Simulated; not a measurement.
A set of 12 reactions (group exchange), with CCSD(T)/CBS values in kJ/mol:

```csv
reaction,ΔE
`O[SiH2]CBS` + `[SiH3][SeH]` → `SB[SiH2][SeH]` + `C[SiH2]O`,22.2
`C=CB(S)Cl` + CH₄ → `C=CB(C)Cl` + H₂S,75.8
`CC[C](=O)[ZnH]` + `FC([SiH3])S` → `F[CH]([SiH3])[ZnH]` + `CCC(=O)S`,-40.8
`OC1([SiH3])CC1` + `[NH2][AlH2]` → `[NH2][AlH][SiH3]` + `OC1CC1`,-14.7
`[F][GeH]([F])[Cl]` + `CNC(F)(F)F` → `C[NH][GeH]([F])[F]` + `FC(F)(F)Cl`,107.6
`N[SiH2]C=O` + `C#C` → `C#C[SiH2]C=O` + NH₃,13.1
`CBI` + `C1[SiH2][SiH2]1` → `CB[SiH]1C[SiH2]1` + HI,46.2
`C[SiH](O)I` + `CF` → `O[SiH](I)CF` + CH₄,18.9
`BC1(B)C[SiH2]1` + `FC1C=C1` → `BC1=CC1F` + `BC1C[SiH2]1`,7.3
`CSC([SiH3])S` + `[CH3][InH][CH3]` → `[CH3][InH][CH2][SiH3]` + `CSCS`,-23.1
`C[Si]([SiH3])(Cl)Cl` + `FCC1=CS1` → `F[Si]([SiH3])(Cl)Cl` + `CCC1=CS1`,-195.0
`C#C[SiH](Cl)OC` + CH₄ → `C#C[SiH](C)OC` + HCl,106.6
```

Gas-phase electronic energies from the program, PBE0-D4/def2-TZVP geometries. CBS: MP2 limit from def2 TZ/QZ plus the TZ coupled-cluster correction, frozen cores. This one scheme is used for every species. Functionals use def2-TZVPP. B3LYP here is the variant with VWN-RPA as its local correlation; programs differ in this. def2 core potentials past Kr. For Ge, I, In, Se outer-core shells are correlated without core-valence functions, which leaves a few kJ/mol of doubt a bond. Scalar relativity is left out up to krypton. Each species was taken in one conformer, which may not be the lowest.

Give the mean, mean absolute and largest difference (level minus CCSD(T)/CBS, kJ/mol) for: PBE-D4, r2SCAN-D4, PBE0-D4, ωB97X-V, ωB97M-V, PBE, B3LYP, HF/def2-TZVPP, SCS-MP2/def2-TZVPP, CCSD/def2-TZVPP, CCSD(T)/def2-TZVPP, HF/def2-QZVPP, MP2/def2-QZVPP, SCS-MP2/def2-QZVPP. (Estimate.)

Computed: 
```json
{"level": "PBE-D4", "mean": "-4.4", "mean absolute": "9.1", "largest": "-23.6"}
{"level": "r2SCAN-D4", "mean": "-2.0", "mean absolute": "5.7", "largest": "-15.8"}
{"level": "PBE0-D4", "mean": "-2.0", "mean absolute": "5.7", "largest": "12.7"}
{"level": "ωB97X-V", "mean": "1.5", "mean absolute": "3.2", "largest": "9.2"}
{"level": "ωB97M-V", "mean": "1.5", "mean absolute": "3.4", "largest": "7.6"}
{"level": "PBE", "mean": "-4.8", "mean absolute": "8.7", "largest": "-21.1"}
{"level": "B3LYP", "mean": "-0.7", "mean absolute": "4.7", "largest": "-16.1"}
{"level": "HF/def2-TZVPP", "mean": "7.9", "mean absolute": "11.6", "largest": "64.0"}
{"level": "SCS-MP2/def2-TZVPP", "mean": "1.8", "mean absolute": "2.8", "largest": "6.5"}
{"level": "CCSD/def2-TZVPP", "mean": "0.8", "mean absolute": "2.7", "largest": "7.5"}
{"level": "CCSD(T)/def2-TZVPP", "mean": "-0.1", "mean absolute": "1.8", "largest": "4.1"}
{"level": "HF/def2-QZVPP", "mean": "7.8", "mean absolute": "12.0", "largest": "64.1"}
{"level": "MP2/def2-QZVPP", "mean": "1.2", "mean absolute": "3.7", "largest": "8.8"}
{"level": "SCS-MP2/def2-QZVPP", "mean": "1.9", "mean absolute": "3.2", "largest": "8.6"}
```

The largest T1 diagnostic in the set is 0.016, for `CC[C](=O)[ZnH]` (customary mark 0.02).

CCSD(T)/CBS is a level of theory with its own doubt, and the functionals carry their triple-zeta basis error, so these figures describe this set and don't rank the functionals.

Wall times of runs on species here (2 to 14 atoms): PBE-D4/def2-TZVPP single point (46 runs), 0.2 to 9 s each on 2 to 4 threads, plus one NVIDIA H100 GPU for 3 of the runs; r2SCAN-D4/def2-TZVPP single point (46 runs), 0.45 to 17 s each on 2 to 4 threads, plus one NVIDIA H100 GPU for 3 of the runs; wB97X-V/def2-TZVPP single point (46 runs), 0.45 to 14 s each on 2 to 4 threads, plus one NVIDIA H100 GPU for 3 of the runs; CCSD(T)/def2-QZVPP single point (10 runs), 0.95 s to 5.1 min each on 2 to 3 threads, plus one NVIDIA H100 GPU for 2 of the runs; PBE0-D4/def2-TZVP relaxation (46 runs), 0.6 s to 1.8 min each on 2 to 4 threads, plus one NVIDIA H100 GPU for 3 of the runs; PBE0-D4/def2-TZVP vibrational analysis (34 runs), 1.5 s to 3.7 min each on 2 to 4 threads, plus one NVIDIA H100 GPU for one of the runs. They ran on various AMD EPYC, Arm Neoverse and Intel Xeon processors (where recorded). Some hosts and some GPUs were shared, and the program was a development build.
